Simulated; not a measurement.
Eu(CH2SiH3)3 (C₃H₁₅EuSi₃). The state is a septet with charge 0. Geometry PBE0-D4/def2-SVP.

```xyz
22

Eu   -0.242   -0.404    0.394
C     1.150    0.155   -1.606
Si    0.817    1.942   -1.421
H     2.223   -0.092   -1.629
H     0.642   -0.296   -2.478
H    -0.177    2.065   -0.228
H     1.977    2.766   -0.950
H     0.082    2.693   -2.493
C     1.801   -0.871    1.820
Si    2.035   -2.536    1.084
H     2.529   -0.096    1.540
H     1.540   -0.827    2.889
H     0.767   -2.814    0.254
H     3.156   -2.668    0.109
H     2.057   -3.672    2.057
C    -2.502   -0.064   -0.705
Si   -3.072    1.092    0.603
H    -2.286    0.372   -1.693
H    -3.046   -1.017   -0.797
H    -1.938    1.145    1.647
H    -3.268    2.516    0.201
H    -4.244    0.613    1.399
```

In the def2 sets Eu takes a core potential; there is no spin–orbit coupling. With an open 4f shell the SCF may have ended on a state above the lowest. At LDA (SPW92)/def2-TZVP, PBE-D4/def2-TZVP, r2SCAN-D4/def2-TZVP, r2SCANh-D4/def2-TZVP and others the charge 0 septet is spin-contaminated (final ⟨S²⟩ up to 12.62, 12.00 for a pure state). No other spin state of charge 0 was run. The geometry of the septet was relaxed on an unsound state (⟨S²⟩ 12.62, where a pure state has 12.00).

Task: Estimate the α-spin orbital energies around the gap (eV) with LDA (SPW92)/def2-TZVP, PBE-D4/def2-TZVP, r2SCAN-D4/def2-TZVP, r2SCANh-D4/def2-TZVP, PBE0-D4/def2-SVP.

Result: 
```csv
orbital,LDA (SPW92)/def2-TZVP,PBE-D4/def2-TZVP,r2SCAN-D4/def2-TZVP,r2SCANh-D4/def2-TZVP,PBE0-D4/def2-SVP
HOMO−13,-8.26,-8.22,-8.55,-9.04,-9.54
HOMO−12,-8.23,-8.21,-8.52,-9.01,-9.52
HOMO−11,-8.22,-8.15,-8.46,-8.95,-9.48
HOMO−10,-7.81,-7.77,-8.12,-8.60,-8.98
HOMO−9,-7.66,-7.56,-7.88,-8.34,-8.74
HOMO−8,-5.83,-5.63,-5.92,-7.11,-8.04
HOMO−7,-5.37,-5.22,-5.85,-7.05,-7.99
HOMO−6,-5.31,-5.18,-5.67,-6.47,-7.70
HOMO−5,-5.14,-5.15,-5.39,-6.46,-7.69
HOMO−4,-5.04,-5.01,-5.26,-6.44,-7.63
HOMO−3,-4.94,-4.88,-5.24,-6.36,-7.56
HOMO−2,-4.92,-4.86,-5.17,-6.03,-6.30
HOMO−1,-4.78,-4.73,-5.14,-5.62,-6.21
HOMO,-4.67,-4.58,-4.92,-5.49,-5.73
LUMO,-4.35,-4.11,-4.03,-3.77,-3.43
LUMO+1,-2.14,-1.87,-1.64,-1.39,-1.06
LUMO+2,-1.64,-1.38,-1.25,-0.96,-0.30
LUMO+3,-1.38,-1.10,-0.97,-0.65,0.06
LUMO+4,-1.04,-0.82,-0.63,-0.36,0.17
LUMO+5,-0.96,-0.72,-0.55,-0.23,0.35
β HOMO,-5.02,-4.87,-5.09,-5.49,-5.73
β LUMO,-1.93,-1.65,-1.27,-1.07,-0.91
```

Cost: 5 timed runs behind this (inputs of 22 atoms) needed 10 to 59 s of wall time each (median 20 s), on 4 threads of Arm Neoverse V2. For example: PBE-D4/def2-TZVP single point, 19 s; PBE0-D4/def2-SVP single point, 20 s; r2SCAN-D4/def2-TZVP single point, 47 s; r2SCANh-D4/def2-TZVP single point, 59 s. Launch command: `dft run in.yaml --threads 4 --pin off --events-out ev --progress --plain --max-ram 6963MiB`. The times give a sense of scale, and aren't a controlled comparison. The hosts were shared, and the program was a development build.
